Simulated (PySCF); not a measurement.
# Core-level binding energies of PhCHF2

Compound: PhCHF2, C7H6F2.
Atom-mapped SMILES: `[F:1][CH:2]([F:3])[c:4]1[cH:5][cH:6][cH:7][cH:8][cH:9]1`

Cartesian coordinates in Å at the PBE0-D3(BJ)/def2-SVP level; atoms count from 1:
```
atom  x, y, z in Å
F1     2.564   -0.502    1.347
C2     2.192   -0.063    0.121
F3     2.701   -0.937   -0.778
C4     0.698   -0.002    0.014
C5    -0.038   -1.185   -0.101
C6    -1.427   -1.135   -0.162
C7    -2.086    0.095   -0.108
C8    -1.354    1.275    0.004
C9     0.038    1.225    0.064
H10    2.664    0.921   -0.047
H11    0.486   -2.142   -0.150
H12   -2.001   -2.059   -0.254
H13   -3.177    0.131   -0.157
H14   -1.868    2.238    0.043
H15    0.615    2.150    0.150
```

Computed, not measured: delta-SCF UKS SCAN, pcX-2 on the ionised atom, pcseg-1 elsewhere, spin-free X2C (PySCF 2.14.0). Each binding energy is the total energy of the core-ionised species, with the hole localised on one atom, minus that of the ground state; both are solved self-consistently, so orbital relaxation is included.

Task: List the computed XPS lines with their assignment.

Result: 
```tsv
atom(s)	bonded to	level	binding energy (eV)	above the level's lowest (eV)	count
F1/F3	C	F 1s	692.84	0.00	2
C2	2 F, C and H	C 1s	295.50	+4.93	1
C4	2 C (aromatic in the SMILES) and C	C 1s	290.75	+0.18	1
C5/C9	2 C (aromatic in the SMILES) and H	C 1s	290.57	0.00	2
C6/C8	2 C (aromatic in the SMILES) and H	C 1s	290.59	+0.02	2
C7	2 C (aromatic in the SMILES) and H	C 1s	290.58	+0.01	1
```

The listed C 1s values span 4.93 eV, from C5/C9 (bonded to 2 C (aromatic in the SMILES) and H) to C2 (bonded to 2 F, C and H). The widest gap between neighbouring values is 4.75 eV, between 290.75 and 295.50 eV. The values 290.57, 290.58 and 290.59 eV lie too close for their order to be trusted.

Task: What is the longest wavelength that can ionise C 1s of C7 vertically?

Result: λ = hc/E = 12398.42 eV Å / 290.58 eV = 42.668 Å.

One atom of each set of topologically equivalent atoms was ionised and stands for the set; in this conformer not all members are related by symmetry, and their own values weren't computed. The structure is a single PBE0-D3(BJ)/def2-SVP conformer in the gas phase; no vibrational or solvent corrections.

The PySCF run behind this (15 atoms in its input) took 76 s of wall time on one thread (processor not recorded).
